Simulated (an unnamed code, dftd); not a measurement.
System: C4H8, charge 0, singlet. C4H8 (but-1-ene, SMILES C(=C)CC).
B3LYP-D3(BJ)/def2-TZVP minimum from the unnamed code:
```
C
H 1 1.0930
H 1 1.0958 2 106.70
C 1 1.4976 2 109.53 3 -117.97
C 4 1.3267 1 125.34 2 -3.17
H 5 1.0825 4 121.76 1 -179.40
H 5 1.0846 6 116.82 4 179.85
H 4 1.0881 5 118.95 6 -0.39
C 1 1.5323 2 110.02 3 117.85
H 9 1.0914 1 110.81 2 60.95
H 9 1.0914 10 108.23 1 122.00
H 9 1.0923 10 107.72 11 116.35
```
Charge 0, spin multiplicity 1.

Property: atomisation energy (electronic, to ground-state atoms), in kcal/mol. Radicals and triplets start from unrestricted determinants; spin-orbit coupling is neglected. CBS(X,Y): correlation extrapolated as X^-3, Hartree-Fock from the larger set. A bracket is a step between two methods taken in the basis named. The functionals are non-relativistic, so their misses hold any scalar relativity. Double hybrids freeze cores in their MP2 part. '+ core + X2C': CCSD(T) terms for core correlation (cc-pwCVTZ) and scalar relativity (cc-pVTZ-DK). For partners of very few electrons the exact lower level stands in for a higher one.

Compared with CCSD(T)/CBS(cc-pVTZ,cc-pVQZ) + [CCSDT(Q) - CCSD(T)]/cc-pVDZ + core + X2C (unnamed code).

Task: Rank these levels by how close they come to it, closest first: B3LYP/def2-TZVPD (unnamed code); B2PLYP-D4/def2-TZVPD (unnamed code + dftd4); r2SCANh-D4/def2-TZVPD (unnamed code + dftd4); r2SCAN-D4/def2-TZVPD (unnamed code + dftd4).

Result: r2SCAN-D4/def2-TZVPD (1154.8 kcal/mol, difference -2.1), r2SCANh-D4/def2-TZVPD (1150.6 kcal/mol, difference -6.3), B3LYP/def2-TZVPD (1148.8 kcal/mol, difference -8.1), B2PLYP-D4/def2-TZVPD (1144.1 kcal/mol, difference -12.8)
